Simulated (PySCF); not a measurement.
PySCF input (TPSS/def2-TZVPD):

```python
from pyscf import gto, scf, dft

mol = gto.M(
    atom='''
    C    -1.16121811   -0.18331432   -0.02340017
    Si    0.62903689    0.09747431    0.00115907
    H    -1.68556782    0.56423601   -0.62169877
    H    -1.41324193   -1.19650419   -0.34225064
    H    -1.51267979   -0.07261084    1.01662181
    H     1.19698143    1.44308458   -0.15835579
    H     1.57530031   -1.00295996    0.22985740
    ''',
    basis='def2-tzvpd',
    charge=1,
    spin=0,
    verbose=4,
)

mf = dft.RKS(mol, xc='tpss').density_fit(auxbasis='def2-universal-jkfit')
mf.grids.level = 3
mf.conv_tol = 1e-9
mf.max_cycle = 100
mf.max_memory = 1500
mf.kernel()
if not mf.converged:
    mf = mf.newton()
    mf.kernel(mf.make_rdm1())
mf.analyze()
```

Output:

```
PySCF version 2.14.0

[INPUT] verbose = 4
[INPUT] num. atoms = 7
[INPUT] num. electrons = 24
[INPUT] charge = 1
[INPUT] spin (= nelec alpha-beta = 2S) = 0
[INPUT] symmetry False subgroup None
[INPUT] Mole.unit = angstrom
[INPUT] Symbol           X                Y                Z      unit          X                Y                Z       unit  Magmom
[INPUT]  1 C     -1.161218110000  -0.183314320000  -0.023400170000 AA   -2.194384198785  -0.346413859511  -0.044219912568 Bohr   0.0
[INPUT]  2 Si     0.629036890000   0.097474310000   0.001159070000 AA    1.188707444348   0.184199750081   0.002190324859 Bohr   0.0
[INPUT]  3 H     -1.685567820000   0.564236010000  -0.621698770000 AA   -3.185261544180   1.066251528517  -1.174840407279 Bohr   0.0
[INPUT]  4 H     -1.413241930000  -1.196504190000  -0.342250640000 AA   -2.670640195452  -2.261065225995  -0.646759975557 Bohr   0.0
[INPUT]  5 H     -1.512679790000  -0.072610840000   1.016621810000 AA   -2.858550517265  -0.137214601275   1.921136793160 Bohr   0.0
[INPUT]  6 H      1.196981430000   1.443084580000  -0.158355790000 AA    2.261967078890   2.727034630783  -0.299249073339 Bohr   0.0
[INPUT]  7 H      1.575300310000  -1.002959960000   0.229857400000 AA    2.976886149842  -1.895319638305   0.434367533705 Bohr   0.0

nuclear repulsion = 56.7605238326666
number of shells = 53
number of NR pGTOs = 176
number of NR cGTOs = 125
basis = def2-tzvpd
ecp = {}

******** <class 'pyscf.df.df_jk.DFRKS'> ********
method = DFRKS
initial guess = minao
damping factor = 0
level_shift factor = 0
DIIS = <class 'pyscf.scf.diis.CDIIS'>
diis_start_cycle = 1
diis_space = 8
diis_damp = 0
SCF conv_tol = 1e-09
SCF conv_tol_grad = None
SCF max_cycles = 100
direct_scf = False
XC library pyscf.dft.libxc version 7.1.2
    S. Lehtola, C. Steigemann, M. J. T. Oliveira, and M. A. L. Marques,  SoftwareX 7, 1–5 (2018)
XC functionals = tpss
    J. Tao, J. P. Perdew, V. N. Staroverov, and G. E. Scuseria,  Phys. Rev. Lett. 91, 146401 (2003)
    J. P. Perdew, J. Tao, V. N. Staroverov, and G. E. Scuseria,  J. Chem. Phys. 120, 6898 (2004)
    J. Tao, J. P. Perdew, V. N. Staroverov, and G. E. Scuseria,  Phys. Rev. Lett. 91, 146401 (2003)
    J. P. Perdew, J. Tao, V. N. Staroverov, and G. E. Scuseria,  J. Chem. Phys. 120, 6898 (2004)
radial grids:
    Treutler-Ahlrichs [JCP 102, 346 (1995); DOI:10.1063/1.469408] (M4) radial grids

becke partition: Becke, JCP 88, 2547 (1988); DOI:10.1063/1.454033
pruning grids: <function nwchem_prune>
grids dens level: 3
symmetrized grids: False
atomic radii adjust function: <function treutler_atomic_radii_adjust>
small_rho_cutoff = 0
Set gradient conv threshold to 3.16228e-05
Initial guess from minao.
tot grids = 82344
init E= -330.471181602827
  HOMO = -0.36505612029864  LUMO = -0.145537525465727  gap/eV = 5.97341
cycle= 1 E= -330.289093150056  delta_E= 0.182  |g|= 0.446  |ddm|= 1.99
[...]
cycle= 10 E= -330.341822337351  delta_E= -1.08e-11  |g|= 6.57e-07  |ddm|= 7.62e-06
  HOMO = -0.553694768591834  LUMO = -0.3642315701541  gap/eV = 5.15556
Extra cycle  E= -330.34182233735  delta_E= 9.66e-13  |g|= 3.66e-07  |ddm|= 1.37e-06
converged SCF energy = -330.34182233735
**** SCF Summaries ****
Total Energy =                        -330.341822337350322
Nuclear Repulsion Energy =              56.760523832666571
One-electron Energy =                 -561.314661406119285
Two-electron Energy =                  174.212315236102370
Two-electron Coulomb Energy =          202.187628624645043
DFT Exchange-Correlation Energy =      -27.975313388542673
HOMO-LUMO gap [eV] =                     5.155556229273024
**** MO energy ****
MO #1   energy= -65.9755870884864  occ= 2
MO #2   energy= -10.21141024391    occ= 2
MO #3   energy= -5.4096412311276   occ= 2
MO #4   energy= -3.79326273060419  occ= 2
MO #5   energy= -3.77903360401797  occ= 2
MO #6   energy= -3.77840191924045  occ= 2
MO #7   energy= -0.893405224363967 occ= 2
MO #8   energy= -0.72162388082122  occ= 2
MO #9   energy= -0.613707055913378 occ= 2
MO #10  energy= -0.60111979169748  occ= 2
MO #11  energy= -0.565242272753765 occ= 2
MO #12  energy= -0.553694768591834 occ= 2
MO #13  energy= -0.3642315701541   occ= 0
MO #14  energy= -0.223848153216814 occ= 0
MO #15  energy= -0.197906390347633 occ= 0
MO #16  energy= -0.172261475244696 occ= 0
MO #17  energy= -0.151225667005393 occ= 0
MO #18  energy= -0.129863029360775 occ= 0
MO #19  energy= -0.110465273959447 occ= 0
MO #20  energy= -0.103883397025236 occ= 0
MO #21  energy= -0.0989065431931427 occ= 0
MO #22  energy= -0.077928665872104 occ= 0
MO #23  energy= -0.0615711268103992 occ= 0
MO #24  energy= -0.0555226578978238 occ= 0
MO #25  energy= -0.0471762029383156 occ= 0
MO #26  energy= -0.0165095335372392 occ= 0
MO #27  energy= -0.00774478620855013 occ= 0
MO #28  energy= -0.00305265796663995 occ= 0
MO #29  energy= 0.0147125626553176 occ= 0
MO #30  energy= 0.0415098204126531 occ= 0
MO #31  energy= 0.0464131434587874 occ= 0
MO #32  energy= 0.0548366176338844 occ= 0
MO #33  energy= 0.0659897901766581 occ= 0
MO #34  energy= 0.0829376578174761 occ= 0
MO #35  energy= 0.084976401519892  occ= 0
MO #36  energy= 0.09711643963375   occ= 0
MO #37  energy= 0.109098880401805  occ= 0
MO #38  energy= 0.115793057809273  occ= 0
MO #39  energy= 0.124550521756623  occ= 0
MO #40  energy= 0.129318185733354  occ= 0
MO #41  energy= 0.140146072881348  occ= 0
MO #42  energy= 0.152075630763484  occ= 0
MO #43  energy= 0.161115213567816  occ= 0
MO #44  energy= 0.171341433965521  occ= 0
MO #45  energy= 0.184112537139459  occ= 0
MO #46  energy= 0.203728185741687  occ= 0
MO #47  energy= 0.225295783988255  occ= 0
MO #48  energy= 0.226304334885273  occ= 0
MO #49  energy= 0.238268348355654  occ= 0
MO #50  energy= 0.243387014642233  occ= 0
MO #51  energy= 0.269741612146741  occ= 0
MO #52  energy= 0.291033460216756  occ= 0
MO #53  energy= 0.310634388559106  occ= 0
MO #54  energy= 0.328134452988363  occ= 0
MO #55  energy= 0.342114711080024  occ= 0
MO #56  energy= 0.351729048804456  occ= 0
MO #57  energy= 0.377674572779988  occ= 0
MO #58  energy= 0.389579727552948  occ= 0
MO #59  energy= 0.460417017611272  occ= 0
MO #60  energy= 0.476661328810537  occ= 0
MO #61  energy= 0.480850149777496  occ= 0
MO #62  energy= 0.513117278686042  occ= 0
MO #63  energy= 0.521241657437266  occ= 0
MO #64  energy= 0.52719721248767   occ= 0
MO #65  energy= 0.621423092997379  occ= 0
MO #66  energy= 0.648102004975062  occ= 0
MO #67  energy= 0.736685988416816  occ= 0
MO #68  energy= 0.775346492586604  occ= 0
MO #69  energy= 0.78118696786714   occ= 0
MO #70  energy= 0.796400736878393  occ= 0
MO #71  energy= 0.862700726640655  occ= 0
MO #72  energy= 0.869197917720013  occ= 0
MO #73  energy= 0.884801309068339  occ= 0
MO #74  energy= 0.915713110704093  occ= 0
MO #75  energy= 0.947123292197602  occ= 0
MO #76  energy= 1.00322610953443   occ= 0
MO #77  energy= 1.01716788183439   occ= 0
MO #78  energy= 1.05581852665173   occ= 0
MO #79  energy= 1.06907958071331   occ= 0
MO #80  energy= 1.12659564749576   occ= 0
MO #81  energy= 1.1889492332995    occ= 0
MO #82  energy= 1.25804965615289   occ= 0
MO #83  energy= 1.26558920816689   occ= 0
MO #84  energy= 1.38462581001867   occ= 0
MO #85  energy= 1.4329401062324    occ= 0
MO #86  energy= 1.52225691972018   occ= 0
MO #87  energy= 1.5437843531014    occ= 0
MO #88  energy= 1.54485922799434   occ= 0
MO #89  energy= 1.64186672417256   occ= 0
MO #90  energy= 1.6675833598648    occ= 0
MO #91  energy= 1.72247403141222   occ= 0
MO #92  energy= 1.74025299937534   occ= 0
MO #93  energy= 1.80748253791729   occ= 0
MO #94  energy= 1.83181325932781   occ= 0
MO #95  energy= 1.92631130578631   occ= 0
MO #96  energy= 2.01303660646743   occ= 0
MO #97  energy= 2.15876193213177   occ= 0
MO #98  energy= 2.20123076298092   occ= 0
MO #99  energy= 2.23291604649874   occ= 0
MO #100 energy= 2.26906364597134   occ= 0
MO #101 energy= 2.29795712621032   occ= 0
MO #102 energy= 2.35473242511124   occ= 0
MO #103 energy= 2.44430083041415   occ= 0
MO #104 energy= 2.46264019111658   occ= 0
MO #105 energy= 2.47464562865237   occ= 0
MO #106 energy= 2.69278211918085   occ= 0
MO #107 energy= 2.75126483184953   occ= 0
```
